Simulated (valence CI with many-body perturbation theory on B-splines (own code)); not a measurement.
## Ladder of approximations for Fm⁸⁴⁺

Computed by configuration interaction combined with many-body perturbation theory (CI+MBPT): six valence electrons over a frozen Dirac-Fock core [Ne], a basis of 9 s, 9 p, 8 d, 6 f, 3 g, 1 h functions for each j, with the one-electron correlation potential Σ1 (screened to all orders), the two-electron term Σ2, the three-electron term Σ3, Breit, model QED; selected single and double excitations, second order for the rest, scaled by the run's own slope (own B-spline code, finite nucleus).

The last digits are not significant, and no measured levels were compared; by estimate large intervals hold to a few tenths of a per cent, small ones and those within an open d or f shell to about a per cent. Among the levels kept, up to 1400 cm⁻¹ of a level comes from second order outside the variational space, and about a tenth of that is noise between levels of different J, which matters for small intervals.

Each rung adds one term. CI alone is the Dirac-Coulomb CI over the frozen core; QED comes last and gives the full result, which names the levels. Energies are above (3s^2 3p1/2^2 3p3/2^2) J=2 on the same rung, in Ry.

Levels are named by their leading jj configuration (3d3/2^4 stands for four electrons in 3d with j = 3/2), which in mixed levels can hold well under half, so a name can repeat and another be missing. Letters in brackets count levels of one name in rising energy.

```csv
Level,CI alone,Σ1,Σ2,Σ3,Breit,QED,Full
(3s^2 3p1/2^2 3p3/2^2) J=0,2.06,0.000,-0.003,-0.004,+0.114,-0.001,2.17
(3s^2 3p1/2^2 3p3/2 3d3/2) J=2,26.00,-0.026,-0.035,-0.028,-0.020,-0.269,25.62
(3s^2 3p1/2^2 3p3/2 3d3/2) J=3,27.07,-0.026,-0.034,-0.032,-0.120,-0.269,26.58
(3s^2 3p1/2^2 3p3/2 3d3/2) J=1,26.98,-0.026,-0.038,-0.031,+0.008,-0.269,26.62
(3s^2 3p1/2^2 3p3/2 3d3/2) J=0,26.88,-0.026,-0.030,-0.028,+0.128,-0.269,26.66
(3s^2 3p1/2^2 3p3/2 3d5/2) J=4,50.48,-0.002,-0.027,-0.034,-0.595,-0.214,49.61
(3s^2 3p1/2^2 3p3/2 3d5/2) J=2,51.42,-0.002,-0.043,-0.039,-0.508,-0.215,50.62
(3s^2 3p1/2^2 3d3/2^2) J=2,53.13,-0.052,-0.067,-0.062,-0.034,-0.538,52.38
(3s^2 3p1/2^2 3p3/2 3d5/2) J=3,53.33,-0.002,-0.060,-0.053,-0.556,-0.215,52.45
(3s^2 3p1/2^2 3p3/2 3d5/2) J=1,54.49,-0.002,-0.051,-0.056,-0.403,-0.215,53.76
(3s^2 3p1/2^2 3d3/2^2) J=0,55.75,-0.052,-0.062,-0.067,+0.176,-0.537,55.21
(3s^2 3p1/2^2 3d3/2 3d5/2) J=3,78.23,-0.028,-0.078,-0.072,-0.557,-0.484,77.01
(3s^2 3p1/2^2 3d3/2 3d5/2) J=2,79.37,-0.028,-0.079,-0.074,-0.522,-0.484,78.18
(3s^2 3p1/2^2 3d3/2 3d5/2) J=4,79.97,-0.027,-0.076,-0.077,-0.731,-0.484,78.57
(3s^2 3p1/2^2 3d3/2 3d5/2) J=1,79.86,-0.027,-0.081,-0.075,-0.339,-0.484,78.85
(3s^2 3p1/2^2 3d5/2^2) J=4,104.26,-0.003,-0.088,-0.084,-1.118,-0.430,102.53
(3s^2 3p1/2^2 3d5/2^2) J=2,105.19,-0.003,-0.089,-0.085,-0.951,-0.430,103.63
(3s^2 3p1/2^2 3d5/2^2) J=0,107.75,-0.003,-0.076,-0.087,-0.719,-0.429,106.43
(3s^2 3p1/2 3p3/2^3) J=1,117.12,+0.035,+0.037,-0.005,-1.226,+0.024,115.99
(3s^2 3p1/2 3p3/2^3) J=2,118.14,+0.035,+0.031,-0.008,-1.321,+0.024,116.90
(3s 3p1/2^2 3p3/2^3) J=2,139.56,+0.007,+0.010,+0.009,-0.561,-0.793,138.24
(3s^2 3p1/2 3p3/2^2 3d3/2) J=1 [a],140.91,+0.008,+0.007,-0.009,-0.985,-0.415,139.51
(3s^2 3p1/2 3p3/2^2 3d3/2) J=2 [a],142.06,+0.009,+0.003,-0.025,-1.340,-0.265,140.45
(3s^2 3p1/2 3p3/2^2 3d3/2) J=0,142.19,+0.009,+0.007,-0.026,-1.316,-0.246,140.62
(3s^2 3p1/2 3p3/2^2 3d3/2) J=3 [a],142.97,+0.009,+0.003,-0.029,-1.494,-0.243,141.21
(3s^2 3p1/2 3p3/2^2 3d3/2) J=1 [b],142.79,+0.009,-0.008,-0.018,-1.016,-0.475,141.28
(3s^2 3p1/2 3p3/2^2 3d3/2) J=4,143.74,+0.009,+0.008,-0.033,-1.628,-0.245,141.85
(3s^2 3p1/2 3p3/2^2 3d3/2) J=2 [b],145.17,+0.009,-0.004,-0.034,-1.351,-0.255,143.54
(3s^2 3p1/2 3p3/2^2 3d3/2) J=3 [b],146.87,+0.009,-0.034,-0.044,-1.429,-0.246,145.12
(3s^2 3p1/2 3p3/2^2 3d3/2) J=2 [c],147.93,+0.009,-0.051,-0.042,-1.212,-0.342,146.29
(3s^2 3p1/2 3p3/2^2 3d3/2) J=1 [c],148.63,+0.009,-0.044,-0.042,-1.195,-0.298,147.06
```

The middle columns are the shifts that each term adds.

How does the ionisation energy move along the ladder, and which term matters most?

CI alone 12236, + Σ1 12237, + Σ2 12237, + Σ3 12236, + Breit 12223, + QED 12220 eV. The largest step is Breit, -14 eV. NIST lists 12220 ± 200 eV (theoretical).

Run time: the run behind this needed 12 min of wall time on one thread of Intel Xeon at 2.3 GHz. The host was shared, so the time is rough.
